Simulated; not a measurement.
`C#C[SiH2]S` + H₂S → `S[SiH2]S` + `C#C` at 500 K and 1 bar (ligand exchange at the Si–C bond).

Calculated with an electronic-structure code (gas phase, PBE0-D4/def2-TZVP geometries, no zero-point term in ΔE). CCSD(T)/CBS is the MP2 limit (def2-TZVPP, def2-QZVPP) plus CCSD(T) − MP2 in def2-TZVPP, frozen cores. This one scheme is used for every species. One conformer a species, not always the lowest.

```json
{"species": "`C#C[SiH2]S`", "CCSD(T)/CBS energy (Eh)": "-765.33192", "H − E (kJ/mol)": "160.8", "S (J/(mol·K))": "380.6"}
{"species": "H₂S", "CCSD(T)/CBS energy (Eh)": "-398.97279", "H − E (kJ/mol)": "57.0", "S (J/(mol·K))": "224.0"}
{"species": "`S[SiH2]S`", "CCSD(T)/CBS energy (Eh)": "-1087.08635", "H − E (kJ/mol)": "132.6", "S (J/(mol·K))": "368.3"}
{"species": "`C#C`", "CCSD(T)/CBS energy (Eh)": "-77.22717", "H − E (kJ/mol)": "90.7", "S (J/(mol·K))": "225.3"}
```

H − E and S are ideal-gas, rigid-rotor, harmonic terms from PBE0-D4/def2-TZVP, for one conformer and one mirror image of each species. 1 Eh = 2625.50 kJ/mol, R = 8.31446 J/(mol·K).

By hand: ΔE, ΔH, ΔS and ΔG.

ΔE = (-1087.08635) + (-77.22717) − (-765.33192) − (-398.97279) = -0.00881 Eh = -23.1 kJ/mol. Δ(H − E) = 132.6 + 90.7 − 160.8 − 57.0 = 5.5, so ΔH = -17.6 kJ/mol. ΔS = 368.3 + 225.3 − 380.6 − 224.0 = -11.0 J/(mol·K). ΔG = -17.6 − 500 × (-11.0)/1000 = -12.1 kJ/mol.

By hand: the equilibrium constant, and the temperature at which ΔG would vanish if ΔH and ΔS stayed fixed.

log₁₀ K = −ΔG/(RT ln 10) = 1.3. ΔG = 0 at ΔH/ΔS = 1600 K, though so small a ΔS makes that figure unsure.

The number of gas molecules stays the same, so ΔS is small and ΔH decides. A doubt of 5 kJ/mol in ΔE shifts log₁₀ K by 0.5 here. Other conformers and mirror images would add mixing entropy, several J/(mol·K) or more a flexible species. These are equilibria of isolated gas molecules and say nothing of rates. Largest T1 diagnostic: 0.013 (customary marks: 0.02 for closed shells, 0.045 for open ones).

Wall-clock times of runs on species here (3 to 8 atoms): PBE0-D4/def2-TZVPP single point (4 runs), 0.25 to 3.2 s each; CCSD(T)/def2-QZVPP single point (2 runs), 8 to 10 s each; PBE0-D4/def2-TZVP relaxation (4 runs), 0.6 to 26 s each; CCSD(T)/def2-TZVPP single point (4 runs), 0.3 to 66 s each; MP2/def2-QZVPP single point (2 runs), 19 to 24 s each; PBE0-D4/def2-TZVP vibrational analysis (4 runs), 2.9 s to 2 min each. They ran on 2 threads of Arm Neoverse V1 (where recorded). Some hosts were shared, and the program was a development build.
